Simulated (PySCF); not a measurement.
A geometry optimisation, step by step.

Compound: C₉H₁₈Ge.
Numbering: `[CH2:1]=[CH:2][CH2:3][C:4]([CH3:5])([CH3:6])[GeH:7]1[CH2:8][CH2:9][CH2:10]1` (hydrogens: H11, H12 on C1; H13 on C2; H14, H15 on C3; H16, H17, H18 on C5; H19, H20, H21 on C6; H22 on Ge7; H23, H24 on C8; H25, H26 on C9; H27, H28 on C10)

Computed by this run: PySCF, PBE0-D3(BJ)/def2-SVP geometry optimisation, gas phase; density fitting, grid level 1; the optimiser is geomeTRIC in internal coordinates, started from a GFN2-xTB structure with every atom displaced at random (about 0.01 Å). 5 of its 11 geometries are shown. The frame can shift and turn from step to step; on so coarse a grid that alone can change the energy by a few meV, and forces under 0.02 eV/Å are noise.

Step 0: E = -66111.7453 eV, largest atomic force 2.053 eV/Å
```
atom  x, y, z in Å  |  force x, y, z in eV/Å
C1      1.754    3.277    0.282   -0.393   0.734   0.898
C2      0.825    2.338    0.218   -0.362  -0.400  -0.505
C3      0.702    1.339   -0.889    0.709  -0.077   0.974
C4      0.908   -0.099   -0.389   -2.027  -0.297  -0.131
C5      2.245   -0.311    0.228    0.251   0.925   0.967
C6      0.687   -1.047   -1.563   -0.304  -0.071   0.999
Ge7    -0.554   -0.524    1.006   -0.184  -0.330  -0.717
C8     -2.458   -0.092    0.558    0.130  -0.041  -0.352
C9     -2.714   -1.568    0.216    0.988   0.190  -0.677
C10    -1.533   -2.279    0.896    0.122   0.313   0.117
H11     1.766    4.004    1.101    0.061  -0.067   0.059
H12     2.478    3.432   -0.491    0.653  -0.047  -0.682
H13     0.065    2.244    1.000    0.014   0.146   0.205
H14    -0.279    1.445   -1.342   -0.483  -0.054  -0.385
H15     1.477    1.534   -1.642    0.049   0.152  -0.334
H16     2.395    0.400    1.075    0.087  -0.343  -0.338
H17     3.035   -0.120   -0.499    0.433  -0.033  -0.281
H18     2.338   -1.316    0.620    0.229  -0.614   0.152
H19    -0.307   -0.957   -1.988   -0.545   0.120  -0.233
H20     1.394   -0.835   -2.339    0.801   0.149  -0.888
H21     0.807   -2.083   -1.250    0.122  -0.432   0.019
H22    -0.083   -0.156    2.408    0.157   0.188   0.363
H23    -3.036    0.204    1.422   -0.160   0.306   0.723
H24    -2.723    0.603   -0.242    0.093   0.267  -0.224
H25    -3.670   -1.961    0.518   -0.898  -0.190   0.260
H26    -2.655   -1.690   -0.883    0.012  -0.101   0.163
H27    -1.814   -2.661    1.888    0.150   0.084   0.123
H28    -1.114   -3.103    0.332    0.299  -0.476  -0.277
```

Step 2: E = -66111.9987 eV, largest atomic force 0.123 eV/Å
```
atom  x, y, z in Å  |  force x, y, z in eV/Å
C1      1.325    2.392    0.206   -0.011   0.018   0.051
C2      0.396    1.438    0.134    0.063   0.021  -0.033
C3      0.293    0.429   -0.965   -0.070  -0.067   0.028
C4      0.471   -1.039   -0.530    0.079  -0.024   0.062
C5      1.872   -1.264    0.042   -0.047  -0.006   0.010
C6      0.256   -1.940   -1.744   -0.022  -0.008  -0.038
Ge7    -0.869   -1.512    0.870    0.023   0.024  -0.118
C8     -2.756   -1.161    0.377   -0.055   0.018   0.016
C9     -2.899   -2.662    0.016   -0.034  -0.011   0.013
C10    -1.684   -3.312    0.725   -0.009  -0.039   0.015
H11     1.346    3.109    1.030    0.014   0.000   0.003
H12     2.098    2.492   -0.563   -0.017   0.004   0.002
H13    -0.356    1.374    0.934   -0.003   0.012  -0.029
H14    -0.697    0.531   -1.448    0.010  -0.006   0.003
H15     1.044    0.656   -1.744   -0.004   0.011   0.003
H16     2.081   -0.592    0.889    0.000  -0.005  -0.006
H17     2.640   -1.072   -0.730   -0.001   0.006  -0.004
H18     2.008   -2.301    0.390    0.003   0.004  -0.013
H19    -0.750   -1.820   -2.177   -0.002   0.001   0.008
H20     0.984   -1.695   -2.539   -0.010   0.005   0.019
H21     0.390   -3.004   -1.495   -0.002  -0.002   0.006
H22    -0.380   -1.061    2.266    0.001   0.014   0.012
H23    -3.359   -0.880    1.254    0.024  -0.017   0.009
H24    -2.989   -0.451   -0.430    0.024  -0.007  -0.008
H25    -3.872   -3.100    0.304    0.018   0.002  -0.011
H26    -2.812   -2.797   -1.074    0.017   0.009   0.000
H27    -1.941   -3.705    1.721   -0.001   0.026   0.005
H28    -1.177   -4.113    0.168    0.012   0.016  -0.005
```

Step 5: E = -66112.0018 eV, largest atomic force 0.021 eV/Å
```
atom  x, y, z in Å  |  force x, y, z in eV/Å
C1      1.350    2.382    0.225    0.007   0.006   0.013
C2      0.408    1.442    0.137    0.005   0.000  -0.018
C3      0.297    0.435   -0.964    0.004   0.005   0.006
C4      0.467   -1.036   -0.535   -0.010   0.000  -0.012
C5      1.865   -1.274    0.031    0.007  -0.013  -0.009
C6      0.235   -1.930   -1.752   -0.006   0.007   0.009
Ge7    -0.877   -1.495    0.858    0.002   0.005   0.018
C8     -2.767   -1.172    0.358    0.007  -0.011  -0.016
C9     -2.892   -2.680    0.020    0.003   0.003   0.012
C10    -1.676   -3.304    0.749    0.012   0.000  -0.006
H11     1.374    3.095    1.054   -0.001   0.000   0.005
H12     2.132    2.475   -0.535    0.000  -0.001  -0.001
H13    -0.356    1.391    0.925    0.001   0.005  -0.004
H14    -0.692    0.545   -1.446   -0.003  -0.006   0.002
H15     1.049    0.661   -1.743   -0.004   0.000   0.001
H16     2.080   -0.612    0.885    0.000   0.000   0.006
H17     2.632   -1.077   -0.740   -0.001   0.003   0.002
H18     1.997   -2.315    0.366    0.001  -0.002  -0.001
H19    -0.773   -1.797   -2.177    0.000   0.000  -0.002
H20     0.961   -1.687   -2.549    0.001  -0.001  -0.003
H21     0.359   -2.996   -1.507    0.001  -0.002  -0.003
H22    -0.398   -1.014    2.250   -0.008   0.004  -0.008
H23    -3.371   -0.885    1.233    0.003   0.002   0.004
H24    -3.001   -0.477   -0.462   -0.012   0.002   0.004
H25    -3.861   -3.125    0.303   -0.005  -0.002  -0.007
H26    -2.790   -2.828   -1.067    0.004   0.002  -0.002
H27    -1.935   -3.673    1.754    0.002   0.002   0.003
H28    -1.154   -4.110    0.213   -0.009  -0.007   0.005
```

Step 8: E = -66112.0049 eV, largest atomic force 0.038 eV/Å
```
atom  x, y, z in Å  |  force x, y, z in eV/Å
C1      1.496    2.327    0.270   -0.001   0.002  -0.006
C2      0.473    1.481    0.140    0.001   0.004   0.003
C3      0.310    0.489   -0.967   -0.006  -0.017  -0.003
C4      0.423   -0.994   -0.556   -0.024   0.017  -0.024
C5      1.815   -1.296   -0.005    0.006  -0.017   0.009
C6      0.143   -1.860   -1.783    0.012  -0.007  -0.015
Ge7    -0.925   -1.427    0.839    0.007   0.002   0.023
C8     -2.823   -1.247    0.294    0.021  -0.002   0.010
C9     -2.851   -2.776    0.046   -0.023  -0.011  -0.009
C10    -1.626   -3.281    0.847    0.012   0.015  -0.007
H11     1.554    3.030    1.105    0.011   0.004   0.004
H12     2.313    2.350   -0.460   -0.012   0.002   0.007
H13    -0.319    1.501    0.901    0.001  -0.002  -0.004
H14    -0.676    0.643   -1.442    0.012   0.004   0.006
H15     1.066    0.688   -1.750   -0.004  -0.003   0.000
H16     2.052   -0.678    0.874    0.002   0.006   0.002
H17     2.586   -1.091   -0.770   -0.006  -0.005  -0.003
H18     1.914   -2.355    0.285   -0.001   0.006   0.001
H19    -0.863   -1.679   -2.194    0.001   0.003  -0.001
H20     0.869   -1.638   -2.585   -0.007  -0.002   0.018
H21     0.225   -2.934   -1.553   -0.004   0.001   0.000
H22    -0.506   -0.835    2.207    0.000   0.000  -0.012
H23    -3.446   -0.947    1.151   -0.011  -0.005  -0.011
H24    -3.095   -0.618   -0.566   -0.003   0.012   0.006
H25    -3.804   -3.262    0.318    0.020   0.008   0.003
H26    -2.696   -2.977   -1.026   -0.006  -0.006  -0.004
H27    -1.890   -3.576    1.874   -0.004  -0.012  -0.003
H28    -1.057   -4.103    0.388    0.004   0.004   0.011
```

Step 10: E = -66112.0059 eV, largest atomic force 0.021 eV/Å
```
atom  x, y, z in Å  |  force x, y, z in eV/Å
C1      1.524    2.322    0.270   -0.007  -0.001   0.000
C2      0.490    1.489    0.140   -0.001  -0.001   0.002
C3      0.310    0.500   -0.968    0.008   0.004   0.007
C4      0.409   -0.984   -0.558    0.008  -0.011   0.009
C5      1.799   -1.302   -0.009   -0.007   0.008  -0.002
C6      0.120   -1.849   -1.784   -0.006   0.004  -0.001
Ge7    -0.934   -1.412    0.842   -0.014  -0.002   0.003
C8     -2.832   -1.262    0.290   -0.013   0.002  -0.002
C9     -2.837   -2.793    0.047    0.016   0.003  -0.014
C10    -1.608   -3.274    0.858   -0.005  -0.009   0.010
H11     1.595    3.021    1.107   -0.001  -0.002  -0.004
H12     2.337    2.336   -0.464    0.005   0.000  -0.004
H13    -0.300    1.516    0.902    0.000  -0.001   0.004
H14    -0.676    0.665   -1.438   -0.007   0.003  -0.004
H15     1.065    0.690   -1.755    0.003   0.002  -0.002
H16     2.045   -0.684    0.868    0.001   0.001  -0.006
H17     2.570   -1.108   -0.777    0.004  -0.002  -0.001
H18     1.885   -2.361    0.284   -0.001  -0.003   0.003
H19    -0.882   -1.654   -2.199    0.001   0.002   0.000
H20     0.852   -1.636   -2.583    0.007  -0.001  -0.007
H21     0.188   -2.923   -1.554   -0.002   0.001   0.001
H22    -0.523   -0.804    2.204    0.008   0.007   0.003
H23    -3.466   -0.971    1.142    0.002  -0.003   0.004
H24    -3.112   -0.637   -0.571    0.009  -0.003  -0.002
H25    -3.783   -3.291    0.320   -0.009  -0.001   0.007
H26    -2.676   -2.998   -1.023   -0.002   0.001   0.005
H27    -1.875   -3.570    1.885   -0.003   0.001  -0.002
H28    -1.024   -4.091    0.410    0.006   0.002  -0.008
```

**Question.** Summarise the path.

**Answer.** The energy falls by 0.2606 eV from step 0 to step 10; nine tenths of that is first reached at step 1. It falls at every step. The largest force goes from 2.053 to 0.021 eV/Å. Among the bonds C4–Ge7 changes most, from 2.065 to 1.987 Å; the atoms move by 0.262 Å rms after alignment.

The cost below is that of the whole optimisation. The run took 16 min wall on one thread, AMD EPYC (x86_64), shared host with 64 logical CPUs at a one-minute load of 57, and the process peaked at 1.2 GiB of memory.
